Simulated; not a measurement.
Results of a calculation; reference values are marked as such.
Species: Md II. Configuration: [Rn] 5f13 7s1.

Code: a radial shooting solver on a logarithmic mesh with Libxc functionals. Model: Dirac Kohn-Sham, relativistic LDA (MacDonald-Vosko exchange, VWN5 correlation), spin-unpolarised, spherical densities, finite nucleus; open shells fill j = l - 1/2 first; Fermi nuclear charge, rms radius 5.89 fm (estimated from 0.836 A^(1/3) + 0.57 fm).

Energy parts (hartree):
total: -35697.0149
kinetic: 46016.7420
electron-nucleus: -94392.3284
Hartree: 13135.3413
exchange-correlation: -456.7699

Orbitals (lengths in bohr, moments of r in powers of bohr; <r^-3> diverges for s and p1/2):
orbital,occ.,eigenvalue (hartree),<r^-3>,small-component weight
1s1/2,2,-5312.214,-,1.58e-01
2s1/2,2,-1030.109,-,3.79e-02
2p1/2,2,-998.3044,-,3.82e-02
2p3/2,4,-775.9545,49290,3.10e-02
3s1/2,2,-267.8514,-,1.32e-02
3p1/2,2,-252.9528,-,1.32e-02
3p3/2,4,-200.3998,12750,1.10e-02
3d3/2,4,-177.0244,2299,1.10e-02
3d5/2,6,-166.9302,1668,1.05e-02
4s1/2,2,-71.87237,-,4.97e-03
4p1/2,2,-64.88405,-,4.88e-03
4p3/2,4,-50.53194,3544,4.05e-03
4d3/2,4,-39.50288,612.4,3.84e-03
4d5/2,6,-36.95235,430.7,3.65e-03
4f5/2,6,-22.33733,112.6,3.31e-03
4f7/2,8,-21.62115,104.0,3.23e-03
5s1/2,2,-16.73147,-,1.75e-03
5p1/2,2,-13.80986,-,1.65e-03
5p3/2,4,-10.03451,925.3,1.33e-03
5d3/2,4,-5.75803,137.5,1.10e-03
5d5/2,6,-5.19854,94.53,1.03e-03
6s1/2,2,-2.50205,-,4.17e-04
6p1/2,2,-1.63248,-,3.32e-04
6p3/2,4,-1.06720,125.6,2.22e-04
5f5/2,6,-0.50483,13.17,5.54e-04
5f7/2,7,-0.42582,11.63,5.20e-04
7s1/2,1,-0.36541,-,4.90e-05

The highest occupied level is 7s1/2 at -9.943 eV. Summed over all electrons, <r^2> = 66.08 bohr^2, which gives a Langevin (diamagnetic) susceptibility term of -52.3 x 10^-6 cm^3/mol. The electron density at the nucleus is 1.302e+07 e/bohr^3. The density falls to 0.001 e/bohr^3 at r = 4.32 bohr.

Run time: the run behind this needed 0.19 s (wall time) on one thread (processor not recorded).
